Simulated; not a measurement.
Results of a calculation; reference values are marked as such.
Task: These are the eigenvalues of the occupied orbitals of an atom or ion with whole-number occupations (Ry). Code: a radial shooting solver on a logarithmic mesh with Libxc functionals. Model: scalar-relativistic Kohn-Sham, PBE, spin-polarised, spherical densities, finite nucleus; Fermi nuclear charge, rms radius of each element as measured or else 0.836 A^(1/3) + 0.57 fm.

orbital  eigenvalue
1s down   -11025.41
1s up     -11025.41
2s up     -2152.316
2s down   -2152.315
2p up     -1714.524
2p down   -1714.523
3s up     -564.4277
3s down   -564.3892
3p up     -445.6603
3p down   -445.6188
3d up     -358.6591
3d down   -358.6260
4s up     -155.6767
4s down   -155.6525
4p up     -117.0493
4p down   -117.0295
4d up     -83.89030
4d down   -83.86786
4f up     -50.80500
4f down   -50.76857
5s up     -39.98040
5s down   -39.86948
5p up     -27.50449
5p down   -27.36539
5d up     -15.99730
5d down   -15.84152
6s up      -9.45558
6s down    -9.33374
6p up      -6.31643
6p down    -6.23248
5f up      -5.40300
5f down    -5.25400

Which element is it, and in what charge state? The configuration may be excited. Open shells, if any, are filled with parallel spins first.

Result: Z = 102, nobelium, charge +5: No5+ in [Rn] 5f11. The list shows which subshells hold electrons but not how many an open one holds; the 1s level, -5512.7 hartree, gives Z - s = 105.0 by -(Z - s)^2/2, which with screening and relativity narrows Z to a few neighbours, and the depths of the outer levels then fix element, charge and occupations together.

The run behind this took 0.4 s on one thread (processor not recorded).
